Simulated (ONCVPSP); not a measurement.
thorium (Th) ONCV: all-electron and pseudo phase curves

thorium (Th), optimised norm-conserving Vanderbilt (ONCV), made with ONCVPSP 4.0.1 (PBE, scalar-relativistic). Core [Xe] 4f14 5d10, reference 6s2 6p6 6d2 7s2. Waves: 6s+7s: rc 2.50 bohr, ncon 4, nbas 8, qcut 3.8 1/bohr, 2 projectors; 6p: rc 2.80 bohr, ncon 3, nbas 7, qcut 4.1 1/bohr, 2 projectors, debl 3.8 Ha; 6d: rc 3.20 bohr, ncon 4, nbas 7, qcut 3.2 1/bohr, 2 projectors, debl 1 Ha; f scattering state at 0.23 Ha: rc 3.10 bohr, ncon 4, nbas 9, qcut 3.1 1/bohr, 1 projector. Local part: polynomial inside 2.35 bohr (lpopt 5, dvloc0 2 Ha). Core correction: Teter function, fcfact 3, rcfact 1.65.

In the f channel the program set the typed energies aside and used -0.140 Ha.

The phase is arctan(r·R′/R) of the radial function R(r), unwrapped; energies in Ha, scanned from -3 to 5 Ha. A pole is an energy at which the radial function vanishes at the test radius. The pseudo phase is shifted by a multiple of π to meet the all-electron one at the reference energy, and phase errors are pseudo minus all-electron; the curves can meet again beyond the range given. Levels narrower than the energy grid can be missing from the lists of poles.

Problem. For each channel, where are the poles, and over which energies does the pseudopotential scatter like the atom?

Solution.

| channel | radius (bohr) | reference energy (Ha) | poles, all-electron | poles, pseudo | unbroken range about the reference energy with phases within 0.05 rad | phase error 1 Ha above the reference energy (rad) |
| --- | --- | --- | --- | --- | --- | --- |
| s | 2.55 | -0.16 | -1.52, 2.77 | -1.52, 2.48, 4.97 | below 2.8 | -0.008 |
| p | 2.83 | -0.86 | -0.64, 2.77 | -0.65, 2.77 | below 0.3 | -0.026 |
| d | 3.25 | -0.11 | 0.28, 2.85 | 0.28, 2.79 | below 3.6 | -0.000 |
| f | 3.14 | -0.14 | -0.08, 1.80, 4.89 | -0.07, 3.92 | -0.2 to 0.0 | +1.537 |

Phases in the d channel:

| E (Ha) | all-electron | pseudo |
| --- | --- | --- |
| -2.98 | 1.422 | 1.422 |
| -2.76 | 1.415 | 1.415 |
| -2.54 | 1.406 | 1.406 |
| -2.32 | 1.396 | 1.396 |
| -2.10 | 1.385 | 1.385 |
| -1.88 | 1.370 | 1.370 |
| -1.66 | 1.352 | 1.352 |
| -1.44 | 1.328 | 1.328 |
| -1.22 | 1.295 | 1.295 |
| -1.00 | 1.245 | 1.245 |
| -0.78 | 1.158 | 1.157 |
| -0.56 | 0.960 | 0.960 |
| -0.34 | 0.238 | 0.238 |
| -0.12 | -1.062 | -1.062 |
| 0.10 | -1.441 | -1.441 |
| 0.32 | -1.593 | -1.593 |
| 0.54 | -1.702 | -1.702 |
| 0.76 | -1.827 | -1.827 |
| 0.98 | -2.062 | -2.062 |
| 1.20 | -2.822 | -2.824 |
| 1.42 | -4.006 | -4.010 |
| 1.64 | -4.375 | -4.378 |
| 1.86 | -4.513 | -4.516 |
| 2.08 | -4.586 | -4.590 |
| 2.30 | -4.634 | -4.638 |
| 2.52 | -4.670 | -4.674 |
| 2.74 | -4.699 | -4.705 |
| 2.96 | -4.726 | -4.735 |
| 3.18 | -4.752 | -4.767 |
| 3.40 | -4.782 | -4.806 |
| 3.62 | -4.818 | -4.865 |
| 3.84 | -4.870 | -4.982 |
| 4.06 | -4.961 | -5.397 |
| 4.28 | -5.182 | -7.083 |
| 4.50 | -6.122 | -7.568 |
| 4.72 | -7.302 | -7.694 |
| 4.94 | -7.576 | -7.753 |

Timing: the ONCVPSP run behind this needed 4.8 s of wall time on one thread (processor not recorded).
